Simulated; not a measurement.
The actinium ion Ac+, 88 electrons, occupied as [Rn] 6d0.5 7s1.5 (fractional occupations, a model configuration). Method: Dirac Kohn-Sham, PBE, spin-unpolarised, spherical densities, finite nucleus; open shells fill j = l - 1/2 first; Fermi nuclear charge, rms radius 5.6697 fm; computed with a radial shooting solver on a logarithmic mesh with Libxc functionals.

Radial electron density D(r) = 4 pi r^2 rho(r):

| r (bohr) | D(r) (e/bohr) |
|---|---|
| 0.001061 | 20.84 |
| 0.001462 | 31.66 |
| 0.002013 | 46.75 |
| 0.002772 | 66.47 |
| 0.003787 | 89.22 |
| 0.005215 | 112.8 |
| 0.007181 | 130.5 |
| 0.00989 | 135.5 |
| 0.01351 | 127.7 |
| 0.01861 | 119.3 |
| 0.02562 | 130.8 |
| 0.03529 | 160.4 |
| 0.04821 | 169.1 |
| 0.06639 | 143.9 |
| 0.09142 | 143.9 |
| 0.1259 | 164.3 |
| 0.172 | 123.7 |
| 0.2369 | 100.8 |
| 0.3262 | 114.9 |
| 0.4492 | 68.26 |
| 0.6137 | 38.09 |
| 0.8451 | 28.86 |
| 1.164 | 14.53 |
| 1.603 | 8.130 |
| 2.19 | 4.211 |
| 3.015 | 1.537 |
| 4.153 | 0.6328 |
| 5.719 | 0.1741 |
| 7.813 | 0.01805 |
| 10.76 | 0.0004028 |

D(r) has 4 maxima, at r = 0.00935, 0.0441, 0.123, 0.308 bohr, and minima at 0.0189, 0.0779, 0.220 bohr, inside which lie 2.05, 10.93, 30.19 electrons.

Run time: the run behind this needed 0.19 s of wall time on one thread (processor not recorded).
